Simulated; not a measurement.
A set of 12 reactions (ligand exchange), with CCSD(T)/CBS values in kJ/mol:

```csv
reaction,ΔE
`CB[S][GeH3]` + `N[SiH](F)F` → `F[SiH](F)[NH][GeH3]` + `CBS`,31.1
`CCB(O)S` + CH₃OH → `COB(O)S` + `CC`,-125.6
`[SiH3]C([SiH3])S` + `B[SiH2]N` → `B[SiH2]N[SiH3]` + `[SiH3]CS`,-50.7
`CCB(F)Br` + HCl → `CCB(Cl)Br` + H–F,49.5
`FBO[SiH2][SiH3]` + `[AsH3]` → `FB[AsH2]` + `O[SiH2][SiH3]`,141.9
`[SiH3]B[SiH3]` + CH₃NH₂ → `CNB[SiH3]` + SiH₄,-177.8
`CO[SiH2][SiH2]N` + HCl → `N[SiH2][SiH2]Cl` + CH₃OH,-14.2
`[F][Hf]([F])([F])[I]` + HCl → `[F][Hf]([F])([Cl])[I]` + H–F,13.3
`[SiH3]BS[SiH3]` + `[OH][In]([F])[F]` → `[F][In]([F])[O][SiH3]` + `BS[SiH3]`,-108.1
`N[SiH2]S[SiH2]N` + `BO` → `BO[SiH2]N` + `N[SiH2]S`,-23.1
`[PH2][GaH2]` + `BO` → `B[O][GaH2]` + PH₃,-10.6
`CBCF` + `NC[SiH3]` → `CBNC[SiH3]` + `CF`,-147.9
```

Computed with an electronic-structure code on PBE0-D4/def2-TZVP structures; ΔE is electronic, products minus reactants. CCSD(T)/CBS is the MP2 limit (def2-TZVPP, def2-QZVPP) plus CCSD(T) − MP2 in def2-TZVPP, frozen cores. This one scheme is used for every species. Functionals use def2-TZVPP. Elements past krypton have def2 core potentials. For As, Br, Ga, Ge, Hf, I, In outer-core shells are correlated without core-valence functions, which leaves a few kJ/mol of doubt a bond. Scalar relativity is left out up to krypton. Each species was taken in one conformer, which may not be the lowest.

Give the mean, mean absolute and largest difference (level minus CCSD(T)/CBS, kJ/mol) for: PBE-D4, r2SCAN-D4, PBE0-D4, ωB97M-V, PBE, r2SCAN, MP2/def2-TZVPP, CCSD/def2-TZVPP, CCSD(T)/def2-TZVPP, MP2/def2-QZVPP, SCS-MP2/def2-QZVPP, HF/CBS(def2), MP2/CBS(def2), CCSD/CBS(def2). (Estimate.)

Computed: 
| level | mean | mean absolute | largest |
| --- | --- | --- | --- |
| PBE-D4 | 6.3 | 8.3 | 29.6 |
| r2SCAN-D4 | 3.0 | 3.9 | 9.0 |
| PBE0-D4 | 4.4 | 5.7 | 18.0 |
| ωB97M-V | 1.6 | 3.4 | 9.3 |
| PBE | 5.6 | 8.4 | 28.0 |
| r2SCAN | 2.8 | 3.9 | 9.7 |
| MP2/def2-TZVPP | -2.6 | 3.8 | -10.9 |
| CCSD/def2-TZVPP | -0.5 | 4.6 | 9.2 |
| CCSD(T)/def2-TZVPP | -0.1 | 3.0 | -5.8 |
| MP2/def2-QZVPP | -2.7 | 3.6 | -9.2 |
| SCS-MP2/def2-QZVPP | -3.2 | 4.3 | -12.2 |
| HF/CBS(def2) | -5.0 | 16.3 | -35.1 |
| MP2/CBS(def2) | -2.5 | 4.0 | -9.7 |
| CCSD/CBS(def2) | -0.4 | 2.6 | -5.6 |

The largest T1 diagnostic in the set is 0.018, for `[OH][In]([F])[F]` (customary mark 0.02).

CCSD(T)/CBS is a level of theory with its own doubt, and the functionals carry their triple-zeta basis error, so these figures describe this set and don't rank the functionals.

Wall times of runs on species here (2 to 15 atoms): PBE-D4/def2-TZVPP single point (43 runs), 0.2 to 4.2 s each on 2 to 4 threads, plus one NVIDIA H100 GPU for one of the runs; B97M-V/def2-TZVPP single point (35 runs), 0.45 to 17 s each on 2 to 4 threads; CCSD(T)/def2-QZVPP single point (11 runs), 0.75 s to 4.8 min each on 2 threads, plus one NVIDIA H100 GPU for 2 of the runs; PBE0-D4/def2-TZVP vibrational analysis (35 runs), 1.2 s to 3.5 min each on 2 to 4 threads. They ran on various AMD EPYC, Arm Neoverse and Intel Xeon processors (where recorded). Some hosts and some GPUs were shared, so the times are rough. The program was a development build.
